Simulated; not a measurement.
The numbers below are computed, except where a source is named.
Task: Species: neutral bohrium. Configuration: [Rn] 5f14 6d5 7s2. Code: a radial shooting solver on a logarithmic mesh with Libxc functionals. Model: Dirac Kohn-Sham, PBEsol, spin-unpolarised, spherical densities, finite nucleus; open shells are shared between the two j in proportion to 2j + 1; Fermi nuclear charge, rms radius 5.97 fm (estimated from 0.836 A^(1/3) + 0.57 fm).

Spin-orbit splittings of the eigenvalues, e(l+1/2) - e(l-1/2), with zeta = 2 splitting/(2l+1) and mean radii in bohr:

| shell | occ. | splitting (eV) | zeta (eV) | <r> j=l-1/2 | <r> j=l+1/2 |
|---|---|---|---|---|---|
| 2p | 6 | 8386 | 5591 | 0.03455 | 0.04706 |
| 3p | 6 | 2006 | 1337 | 0.1074 | 0.1297 |
| 3d | 10 | 362.2 | 144.9 | 0.1108 | 0.1171 |
| 4p | 6 | 560.8 | 373.9 | 0.2446 | 0.2860 |
| 4d | 10 | 94.84 | 37.94 | 0.2781 | 0.2894 |
| 4f | 14 | 27.34 | 7.812 | 0.2696 | 0.2749 |
| 5p | 6 | 154.5 | 103.0 | 0.5078 | 0.5920 |
| 5d | 10 | 22.37 | 8.948 | 0.6345 | 0.6614 |
| 5f | 14 | 4.087 | 1.168 | 0.8219 | 0.8443 |
| 6p | 6 | 27.69 | 18.46 | 1.147 | 1.404 |
| 6d | 5 | ? | ? | 2.093 | 2.304 |

Estimate the 6d splitting.

Result: 1.649 eV (zeta = 0.6595 eV).

Cost: the calculation behind this took 0.31 s of wall time on one thread (processor not recorded).
